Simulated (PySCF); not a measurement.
One of the candidates below gave these computed data.

All candidates are C3H9NSi.

| technique | computed result |
| --- | --- |
| NMR, other nuclei | isotropic shieldings of nuclei other than C and H, by class: 244 (1 N), 367 (1 Si) ppm [GIAO PBE0/pcSseg-1] |
| 13C NMR | chemical shifts (computed TMS as zero) by class: 55.9 (1 C), 37.6 (1 C), 7.3 (1 C) ppm [GIAO PBE0/pcSseg-1] |
| Dipole | 0.34 D [PBE0/pcSseg-1] |
| 1H NMR | chemical shifts (computed TMS as zero) by class: 5.58 (2 H), 3.57 (2 H), 2.51 (3 H), 1.51 (2 H) ppm [GIAO PBE0/pcSseg-1] |
| Rotational structure | rotational constants A, B, C: 6.252, 3.766, 2.530 GHz [GFN2-xTB] |

Electronic properties: PySCF, gas phase, density fitting. Levels stand in brackets. Geometry: GFN2-xTB; no solvent, vibrations or thermal averaging. NMR values are class means; diastereotopic atoms form classes of their own.

Problem. Which candidate is it?
A. `CN1CC[SiH2]1`
B. `C=CC[SiH2]N`
C. `N[SiH]1CCC1`
D. `C=CCN[SiH3]`

Solution. A. It is `CN1CC[SiH2]1`. Numbering: `[CH3:1][N:2]1[CH2:3][CH2:4][SiH2:5]1`. Its formula, C3H9NSi, gives 1 degree of unsaturation: 1 ring and 0 π bonds in the structure found. 3 carbons fall into 3 classes; from least to most shielded: ring sp3 carbon bound to nitrogen [C3] (55.9 ppm), N-methyl carbon [C1] (37.6 ppm), ring sp3 carbon bound to silicon [C4] (7.3 ppm). Hydrogen classes from least to most shielded: 2 H on an SiH2 silicon, Si5 (5.58 ppm), 2 H on an sp3 carbon bound to nitrogen, C3 (3.57 ppm), 3 H on an N-methyl carbon, C1 (2.51 ppm), 2 H on an sp3 carbon bound to silicon, C4 (1.51 ppm). The other shieldings belong to: 244 ppm, silicon-bound nitrogen [N2]; 367 ppm, SiH2 silicon [Si5]. The optimised geometry has point group Cs and is an asymmetric top.

The others, at the same levels:
- `N[SiH]1CCC1` fails: it has 2 carbon classes against 3; its computed 13C shifts are 23.8 (2 C), 15.6 (1 C) ppm, 1H shifts are 5.15 (1 H), 1.88 (1 H), 1.76 (1 H), 1.64 (2 H), 1.58 (2 H), 0.74 (2 H) ppm and rotational constant A is 7.618 GHz (against 6.252 GHz).
- `C=CC[SiH2]N` fails: its computed 13C shifts are 142.5 (1 C), 120.1 (1 C), 24.8 (1 C) ppm, 1H shifts are 6.22 (1 H), 5.36 (1 H), 5.24 (1 H), 4.84 (2 H), 1.79 (2 H), 0.06 (2 H) ppm and rotational constant A is 7.824 GHz (against 6.252 GHz).
- `C=CCN[SiH3]` fails: its computed 13C shifts are 150.6 (1 C), 120.4 (1 C), 53.6 (1 C) ppm, 1H shifts are 6.29 (1 H), 5.42 (1 H), 5.24 (1 H), 4.68 (3 H), 3.52 (2 H), -0.31 (1 H) ppm and rotational constant A is 20.021 GHz (against 6.252 GHz).

Each candidate is one conformer, not necessarily the lowest. Dipoles, sizes and rotational constants follow the conformer. The torsions of the flexible species, by atom-mapped SMILES:
- `[NH2:1][SiH:2]1[CH2:3][CH2:4][CH2:5]1`: H–N1–Si2–C3 177°, H–N1–Si2–C3 -43°
- `[CH2:1]=[CH:2][CH2:3][SiH2:4][NH2:5]`: C1–C2–C3–Si4 103°, C2–C3–Si4–N5 62°, H–N5–Si4–C3 176°, H–N5–Si4–C3 -46°
- `[CH2:1]=[CH:2][CH2:3][NH:4][SiH3:5]`: C1–C2–C3–N4 -127°, C2–C3–N4–Si5 -150°

Cost: 7 timed runs behind this (inputs of 14 atoms) took 12 to 65 s of wall time each (median 22 s), on one thread of various Arm Neoverse and Intel Xeon processors (where recorded). Some hosts were shared with other jobs, which can slow a run.
